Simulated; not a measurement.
Relaxation of [ZrBr3]+ (intended: SMILES [Br][Zr+]([Br])[Br]; every atom displaced at random, sigma 0.20 A). Method: PBE0-D3(BJ)/def2-TZVP with def2 ECPs, restricted.

Input:
```yaml
crystal:
  periodic: [false, false, false]
  atoms:
    - { symbol: Zr, position_ang: [-0.3983, 0.2378, 0.737] }
    - { symbol: Br, position_ang: [-1.7499, -1.2982, -0.461] }
    - { symbol: Br, position_ang: [0.3184, 1.641, -1.3265] }
    - { symbol: Br, position_ang: [1.8298, -0.5807, 1.0505] }
basis:
  gaussian: { orbitals: def2-TZVP }
hamiltonian:
  xc: pbe0
  dispersion: d3bj
total_charge: 1
magnetization:
  spin_polarized: false
relax:
  f_tol: 0.004
  max_steps: 150
  escape_saddle: false
```

Output:

```
[...]
integrals: 0.15 GiB planned
1638 factors; their error is unknown
mean field: 1.57 GiB planned
mean field evaluation 1: about -211387.2918 eV, gradient 3.5e1 eV
mean field evaluation 2: about -211329.6820 eV, gradient 1.7e2 eV
mean field evaluation 4: about -211390.7412 eV, gradient 1.1e1 eV
mean field evaluation 8: about -211391.0771 eV, gradient 1.7e-1 eV
mean field evaluation 16: about -211392.4014 eV, gradient 2.0e-3 eV
mean field -211392.40135713 eV, -7768.5274629585 hartree, gradient 7.5e-5 eV, S^2 0.000000; 0 other end points of the search recorded, 0 dependent functions left out
the calculation of the forces begins
reference -211392.40139357 eV, -7768.5274642975 hartree; 58, 58 occupied and 126, 126 virtual orbitals, 1638 factors
relax step   1: F+E_penalty+E_count = -211392.57894458 eV  Δ(F+E_penalty+E_count) = +0.000e0 eV  max|allowed force component| = 2.252e0 eV/Å  Δτ_max = 0.0000 Å  (30 SCF iters, accepted)
these checks for a lower state are left out or cut short: starts, cluster_reference, orbital_swaps, neighbouring_geometries, increment
integrals: 0.15 GiB planned
1638 factors; their error is unknown
mean field: 1.57 GiB planned
mean field -211392.80739433 eV, -7768.5423845503 hartree, gradient 7.5e-6 eV, S^2 0.000000; 0 other end points of the search recorded, 0 dependent functions left out
the calculation of the forces begins
reference -211392.80743031 eV, -7768.5423858728 hartree; 58, 58 occupied and 126, 126 virtual orbitals, 1638 factors
relax step   2: F+E_penalty+E_count = -211392.98448551 eV  Δ(F+E_penalty+E_count) = -4.055e-1 eV  max|allowed force component| = 9.103e-1 eV/Å  Δτ_max = 0.1947 Å  (38 SCF iters, accepted)
these checks for a lower state are left out or cut short: starts, cluster_reference, orbital_swaps, neighbouring_geometries, increment
integrals: 0.15 GiB planned
1638 factors; their error is unknown
mean field: 1.56 GiB planned
mean field evaluation 32: about -211392.9152 eV, gradient 3.0e-4 eV
mean field -211392.91522068 eV, -7768.5463470956 hartree, gradient 1.6e-5 eV, S^2 0.000000; 0 other end points of the search recorded, 0 dependent functions left out
the calculation of the forces begins
reference -211392.91525635 eV, -7768.5463484066 hartree; 58, 58 occupied and 126, 126 virtual orbitals, 1638 factors
relax step   3: F+E_penalty+E_count = -211393.08575967 eV  Δ(F+E_penalty+E_count) = -1.013e-1 eV  max|allowed force component| = 8.964e-2 eV/Å  Δτ_max = 0.2000 Å  (36 SCF iters, accepted)
these checks for a lower state are left out or cut short: starts, cluster_reference, orbital_swaps, neighbouring_geometries, increment
integrals: 0.15 GiB planned
1638 factors; their error is unknown
mean field: 1.56 GiB planned
mean field -211392.91562066 eV, -7768.5463617947 hartree, gradient 1.4e-5 eV, S^2 0.000000; 0 other end points of the search recorded, 0 dependent functions left out
the calculation of the forces begins
reference -211392.91565636 eV, -7768.5463631066 hartree; 58, 58 occupied and 126, 126 virtual orbitals, 1638 factors
relax step   4: F+E_penalty+E_count = -211393.08718987 eV  Δ(F+E_penalty+E_count) = -1.430e-3 eV  max|allowed force component| = 6.622e-3 eV/Å  Δτ_max = 0.0215 Å  (32 SCF iters, accepted)
these checks for a lower state are left out or cut short: starts, cluster_reference, orbital_swaps, neighbouring_geometries, increment
integrals: 0.15 GiB planned
1638 factors; their error is unknown
mean field: 1.56 GiB planned
mean field -211392.91566486 eV, -7768.5463634190 hartree, gradient 7.3e-6 eV, S^2 0.000000; 0 other end points of the search recorded, 0 dependent functions left out
the calculation of the forces begins
reference -211392.91570055 eV, -7768.5463647305 hartree; 58, 58 occupied and 126, 126 virtual orbitals, 1638 factors
relax step   5: F+E_penalty+E_count = -211393.08719385 eV  Δ(F+E_penalty+E_count) = -3.979e-6 eV  max|allowed force component| = 2.630e-3 eV/Å  Δτ_max = 0.0019 Å  (34 SCF iters, accepted)
integrals: 0.15 GiB planned
1638 factors; their error is unknown
mean field: 1.56 GiB planned
mean field evaluation 64: about -211391.5921 eV, gradient 2.3e-2 eV
mean field -211392.91566486 eV, -7768.5463634190 hartree, gradient 7.4e-6 eV, S^2 0.000000; 1 other end points of the search recorded, 0 dependent functions left out
the calculation of the forces begins
reference -211392.91570055 eV, -7768.5463647305 hartree; 58, 58 occupied and 126, 126 virtual orbitals, 1638 factors
Total energy: -211393.08722954 eV, -7768.5526683047 hartree
Atom 0 at    -0.262784     0.303513     0.472541 Å, force    -0.001568     0.001245     0.002630 eV/Å
Atom 1 at    -1.748393    -1.398840    -0.344999 Å, force    -0.000622    -0.001191    -0.000905 eV/Å
Atom 2 at     0.228656     1.828215    -1.318293 Å, force     0.000643     0.000787    -0.001705 eV/Å
Atom 3 at     1.782520    -0.732989     1.190752 Å, force     0.001547    -0.000841    -0.000019 eV/Å
Dipole moment:    -0.373880     0.431874     0.672321 e Å
```

Vibrations at the relaxed geometry, end of the output:

```
these checks for a lower state are left out or cut short: stability, starts, cluster_reference, orbital_swaps, neighbouring_geometries, increment
integrals: 0.15 GiB planned
1638 factors; their error is unknown
mean field: 1.56 GiB planned
mean field -211392.91562352 eV, -7768.5463618996 hartree, gradient 2.1e-6 eV, S^2 0.000000; 0 other end points of the search recorded, 0 dependent functions left out
the calculation of the forces begins
reference -211392.91565921 eV, -7768.5463632112 hartree; 58, 58 occupied and 126, 126 virtual orbitals, 1638 factors
Total energy: -211393.08722873 eV, -7768.5526682750 hartree
Atom 0 at    -0.262784     0.303513     0.472540 Å, force    -0.001182     0.001325     0.002814 eV/Å
Atom 1 at    -1.748393    -1.398840    -0.344999 Å, force    -0.000651    -0.001257    -0.001006 eV/Å
Atom 2 at     0.228657     1.828215    -1.318293 Å, force     0.000495     0.000806    -0.001808 eV/Å
Atom 3 at     1.782520    -0.732989     1.190751 Å, force     0.001338    -0.000875     0.000000 eV/Å
Dipole moment:    -0.373880     0.431874     0.672320 e Å
Vibrations: 69.49 75.19 75.23 297.12 354.38 354.41 cm⁻¹, zero-point energy 0.075991 eV
```

Outcome: the intended bonds are there; minimum. Bonds are judged by distance (1.2 times the sum of covalent radii, 1.32 for bridging hydrogen, 1.5 where pieces are held stiffly; atoms across a flat four-ring of two O, N, S or halogen bridges, and doubly bridged s-block atoms, are not joined).
